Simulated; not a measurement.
## Which is lower?

The two ends of one reaction step of CH₅AlBrCl, closed shell (PBE0-D4/def2-TZVP).

A:

```csv
atom,x (Å),y (Å),z (Å)
Al1,-0.1657,-0.7795,0.2647
H2,-0.4480,-2.2031,-0.3614
C3,-1.1660,0.8354,-0.1451
Cl4,0.9531,-0.7964,2.0888
H5,2.8037,-0.3008,0.0475
Br6,2.1657,-0.2373,-1.2286
H7,-0.6189,1.7378,0.1381
H8,-1.4108,0.9014,-1.2091
H9,-2.1129,0.8424,0.4053
```

B:

Al1  (0.647, 0.173, 0.520)
H2  (0.288, -2.034, -0.325)
C3  (-1.012, 0.820, -0.224)
Cl4  (0.711, -0.742, 2.407)
H5  (0.770, -1.772, -0.842)
Br6  (2.635, 0.671, -0.430)
H7  (-1.218, 1.831, 0.140)
H8  (-0.967, 0.866, -1.315)
H9  (-1.853, 0.187, 0.069)
(Å)

Computed with an electronic-structure code (basis: def2-TZVPP); correlated methods freeze the cores. Filled d shells of the heavier atoms are correlated. The def2 sets are not built for correlating such inner shells, so the correlated values are less sure here. B3LYP uses VWN-RPA correlation.

(1) Which structure is lower at CCSD(T), and by how much? (An estimate is asked for; the value comes from the calculation.)

T1 diagnostic: at most 0.008.

## Answers

(1) The calculation gives: B, by 29.39 kcal/mol (electronic energy, against the other). By their contacts, A is CH₅AlBrCl ([CH3][AlH]([Cl])[BrH]) and B is a complex of CH₃AlBrCl ([CH3][Al]([Cl])[Br]) + H₂.

All methods give the same order:

```csv
method,E(B) − E(A) (kcal/mol)
SPW92,-26.88
PBE-D4,-28.97
BLYP-D4,-29.13
r2SCAN-D4,-31.02
B97M-V,-27.16
PBE0-D4,-29.63
B3LYP-D4,-29.61
r2SCAN0-D4,-31.16
BHLYP-D4,-30.24
CAM-B3LYP-D4,-29.01
wB97X-V,-29.28
wB97M-V,-29.66
B2PLYP,-30.31
PBE-QIDH,-30.63
RPA on PBE,-27.51
HF,-31.07
MP2,-31.28
CCSD,-29.22
CCSD(T),-29.39
```

Labels in which every atom is bracketed show which atoms are joined, not bond orders.

For scale, one of the runs: CCSD(T)/def2-TZVPP, 233 basis functions, launched by `dft run in.yaml --threads 8 --pin off --events-out ev --progress --plain --max-ram 19148MiB`. Hardware: 8 CPU threads of an Intel Xeon Platinum 8488C, shared host. Wall time 47 s; peak host memory 4 GiB.
